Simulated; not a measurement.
Basis sets compared for mer-MnCl3(THF)3 (C12H24Cl3MnO3). The state is a quintet with charge 0. Geometry PBE-D4/def2-SVP. The program on 2 threads of AMD EPYC 7R13 on a shared host and a share (18 GiB) of an NVIDIA H100 80GB HBM3; times are rough, and most runs start from earlier orbitals.

```xyz
43

Mn   -0.289   -0.002   -0.492
Cl   -0.571    2.239   -0.744
Cl   -0.014   -2.215    0.014
Cl   -0.957   -0.436   -2.577
O     0.412    0.398    1.410
C     1.624   -0.192    1.966
C     1.874    0.585    3.257
C     0.459    1.024    3.665
C    -0.156    1.381    2.319
H     2.425   -0.095    1.207
H     1.418   -1.270    2.129
H     2.382   -0.034    4.023
H     2.509    1.474    3.063
H    -0.092    0.182    4.133
H     0.449    1.877    4.371
H    -1.256    1.285    2.255
H     0.131    2.394    1.964
O    -2.408    0.003    0.525
C    -2.937   -1.193    1.130
C    -3.666   -1.907   -0.012
C    -4.146   -0.741   -0.918
C    -3.482    0.506   -0.303
H    -3.636   -0.897    1.948
H    -2.083   -1.757    1.548
H    -2.941   -2.544   -0.554
H    -4.492   -2.547    0.353
H    -3.797   -0.888   -1.958
H    -5.249   -0.639   -0.932
H    -3.031    1.204   -1.031
H    -4.188    1.068    0.350
O     1.932    0.108   -1.220
C     2.335    1.310   -1.939
C     3.392    0.853   -2.940
C     2.908   -0.565   -3.269
C     2.463   -1.066   -1.901
H     2.692    2.052   -1.196
H     1.440    1.730   -2.443
H     3.445    1.520   -3.823
H     4.400    0.823   -2.473
H     2.033   -0.527   -3.951
H     3.685   -1.208   -3.727
H     1.667   -1.833   -1.929
H     3.316   -1.459   -1.301
```

The 6-31G sets use Cartesian d functions. B3LYP takes the VWN-RPA correlation. Single mean-field runs in def2-SVP, def2-TZVP are fitted with def2-universal-jkfit. At HF/6-31G, PBE0-D4/def2-SVP the charge 0 quintet is spin-contaminated (final ⟨S²⟩ up to 6.28, 6.00 for a pure state).

Binding counts from free atoms (Mn sextet, Cl doublet, O triplet, C triplet, H doublet) in the same basis, without a counterpoise term.

```json
{"level": "HF/STO-3G", "functions": "144", "energy (Eh)": "-3186.2888", "HOMO (eV)": "-7.63", "LUMO (eV)": "6.21", "binding per atom (eV)": "3.81", "wall time": "2.4 s"}
{"level": "HF/6-31G", "functions": "251", "energy (Eh)": "-3220.9352", "HOMO (eV)": "-10.06", "LUMO (eV)": "-1.26", "binding per atom (eV)": "2.82", "wall time": "3.3 s"}
{"level": "PBE-D4/def2-SVP", "functions": "415", "energy (Eh)": "-3226.4569", "HOMO (eV)": "-5.09", "LUMO (eV)": "-3.85", "binding per atom (eV)": "4.29", "wall time": "4.4 s"}
{"level": "B3LYP-D4/6-31G", "functions": "251", "energy (Eh)": "-3228.9356", "HOMO (eV)": "-6.82", "LUMO (eV)": "-3.66", "binding per atom (eV)": "4.03", "wall time": "5.5 s"}
{"level": "PBE0-D4/def2-SVP", "functions": "415", "energy (Eh)": "-3226.6696", "HOMO (eV)": "-7.03", "LUMO (eV)": "-3.60", "binding per atom (eV)": "4.20", "wall time": "6 s"}
```

Question: Estimate the rows for PBE-D4/def2-TZVP (with forces), B3LYP-D4/def2-TZVP, PBE0-D4/def2-TZVP.

Answer: 
```tsv
level	functions	energy (Eh)	HOMO (eV)	LUMO (eV)	binding per atom (eV)	wall time
PBE-D4/def2-TZVP (with forces)	765	-3227.8456	-5.20	-3.99	4.22	7.5 s
B3LYP-D4/def2-TZVP	765	-3229.6399	-6.89	-3.65	4.10	8.5 s
PBE0-D4/def2-TZVP	765	-3228.0368	-7.19	-3.62	4.14	9 s
```
